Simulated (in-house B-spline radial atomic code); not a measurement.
Orbital energies and mean radii along the 40-electron series, configuration [Kr] 4d4. The effective charge is n√(-2ε), a non-relativistic measure. Computed with a radial B-spline atomic code at the basis-set limit: Dirac-Hartree-Fock, average of the configuration, finite nuclei.

For ions that NIST doesn't list, the configuration is carried over from the isoelectronic series.

```tsv
ion	Z	energy of 4s1/2 (Eh)	mean radius of 4s1/2 (bohr)	energy of 4p1/2 (Eh)	mean radius of 4p1/2 (bohr)	energy of 3p3/2 (Eh)	mean radius of 3p3/2 (bohr)	effective charge of 4s1/2
Cn72+	112	-260.48	0.21476	-251.66	0.20911	-438.42	0.12001	91.298
Fl74+	114	?	?	?	?	?	?	?
Mc75+	115	-283.68	0.20502	-274.55	0.19919	-470.31	0.11604	95.276
Lv76+	116	?	?	?	?	?	?	?
Ts77+	117	-300.03	0.19876	-290.76	0.19279	-492.24	0.11352	97.985
Og78+	118	-308.5	0.1957	-299.18	0.18965	-503.41	0.1123	99.357
```

Fill in the row of Fl74+.

energy of 4s1/2 (Eh): -275.77; mean radius of 4s1/2 (bohr): 0.20822; energy of 4p1/2 (Eh): -266.74; mean radius of 4p1/2 (bohr): 0.20245; energy of 3p3/2 (Eh): -459.54; mean radius of 3p3/2 (bohr): 0.11734; effective charge of 4s1/2: 93.939.

Fill in the row of Lv76+.

energy of 4s1/2 (Eh): -291.76; mean radius of 4s1/2 (bohr): 0.20187; energy of 4p1/2 (Eh): -282.56; mean radius of 4p1/2 (bohr): 0.19597; energy of 3p3/2 (Eh): -481.2; mean radius of 3p3/2 (bohr): 0.11477; effective charge of 4s1/2: 96.624.

How does the screening of 4s1/2 change?

Z less the effective charge goes from 20.70 at Z = 112 to 18.64 at Z = 118.

Run times: 6 timed runs behind this took 0.59 to 1.1 s of wall time each (median 0.69 s), on one thread (processor not recorded).
